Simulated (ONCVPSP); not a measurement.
Pseudopotential generation for germanium (Ge): ONCV, LDA (Perdew-Wang 92), scalar-relativistic.

```
Element                 : Ge
Generator               : ONCVPSP 4.0.1
Type                    : optimised norm-conserving Vanderbilt (ONCV)
Functional              : LDA (Perdew-Wang 92)
Relativity              : scalar-relativistic
Frozen core             : [Ar] 3d10
Valence charge          : 4
Reference configuration : 4s2 4p2
Partial waves           : 4s: rc 1.75 bohr, ncon 4, nbas 8, qcut 3 1/bohr, 1 projector; 4p: rc 2.20 bohr, ncon 4, nbas 7, qcut 4.1 1/bohr, 2 projectors, debl 0.4 Ha; d scattering state at 0.04 Ha: rc 1.75 bohr, ncon 5, nbas 9, qcut 6.2 1/bohr, 2 projectors, debl 2.6 Ha
Local potential         : polynomial inside 1.45 bohr (lpopt 5, dvloc0 0 Ha)
Core correction         : Teter function, fcfact 1.75, rcfact 1.05
```

Does the generator finish with these settings?

Yes, a potential is produced and its reference levels are reproduced.

Estimate the cutoffs (Ha) at which the residual kinetic energy of the hardest occupied pseudo-wave falls to 1 and 0.1 mHa per electron.

42 Ha and 56 Ha. The cutoffs count occupied waves only; projector 2 of the d channel, the hardest unoccupied one, needs 119 Ha at the loose tolerance.

What does a ghost test show?

Ghosts flagged at negative energy: d at -16.9 eV; GHOST(+) flagged for s at 20.0 eV. A true bound ghost makes a file unfit for plane-wave use.

Which valence shell sets the plane-wave cutoff?

4s: 42 Ha for 1 mHa per electron, against 5 Ha for 4p.

Tests: 4s2 4p1; 4s2 4p0; 4s1 4p0; 4s1 4p3. Which has the largest error in its energy relative to the reference configuration, and how large is it?

4s1 4p0, with +223 meV (all-electron minus pseudo) on +58.56 eV.

Timing: the ONCVPSP run behind this took 5 s (wall time) on one thread (processor not recorded).
